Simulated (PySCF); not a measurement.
**Magnetisability: SMILES N#CC/C=C(\C)Br, C5H6BrN**

Geometry:
```
atom   x (Å)   y (Å)   z (Å)
  C1  -1.318   0.841   0.493
  C2  -1.017  -0.268  -0.450
 Br3  -2.497  -0.737  -1.579
  C4   0.114  -0.944  -0.591
  C5   1.354  -0.692   0.231
  C6   1.864   0.637  -0.014
  N7   2.248   1.694  -0.217
  H8  -1.578   1.741  -0.066
  H9  -2.173   0.582   1.118
 H10  -0.464   1.067   1.126
 H11   0.190  -1.719  -1.338
 H12   1.142  -0.786   1.302
 H13   2.129  -1.415  -0.032
```

Computed, not measured: GIAO CAM-B3LYP/pcSseg-1 magnetisability, rotational g tensor and spin-rotation constants, non-relativistic, gas phase (PySCF). Geometry: GFN2-xTB.

The calculation is non-relativistic, which matters for the atoms heavier than Zn.

(1) What are the magnetisability and the molar susceptibility?

(2) Split it along the inertial axes a, b, c into diamagnetic and paramagnetic parts about the centre of mass, with the quadrupole moment.

(3) And the rotational g tensor?

Answers

(1) Isotropic -1325 × 10⁻³⁰ J/T², or -79.8 × 10⁻⁶ cm³/mol; principal values -1438, -1319, -1217 × 10⁻³⁰ J/T², anisotropy 192 × 10⁻³⁰ J/T² (root of half the summed squared differences of the principal values). The susceptibility is in cgs units.

(2) 
```tsv
axis	χ (10⁻⁶ cm³/mol)	diamagnetic (10⁻⁶ cm³/mol)	paramagnetic (10⁻⁶ cm³/mol)	summed x² of all electrons (Å²)	quadrupole Θ (D Å)
a	-82.6	-378.6	296.0	325.8	-12.49
b	-76.1	-1522.3	1446.2	56.2	+9.91
c	-80.7	-1620.4	1539.7	33.1	+2.58
```
Anisotropies 2χaa − χbb − χcc = -8.3 and 2χbb − χaa − χcc = +11.0 × 10⁻⁶ cm³/mol. Θ is traceless in Buckingham's convention.

(3) 
| axis | rotational constant (GHz) | g | nuclear part | electronic part |
| --- | --- | --- | --- | --- |
| a | 4.6273 | -0.0257 | 0.6178 | -0.6435 |
| b | 0.7516 | -0.0111 | 0.4995 | -0.5107 |
| c | 0.7127 | -0.0076 | 0.5080 | -0.5155 |

Asymmetric top; isotopes 79Br, 12C, 1H, 14N; no vibrational averaging.

Timing: the PySCF run behind this (13 atoms in its input) took 53 s of wall time on one thread of Intel Xeon 6975P-C, with a peak memory of 0.93 GiB. The host was shared with other jobs, which can slow a run.
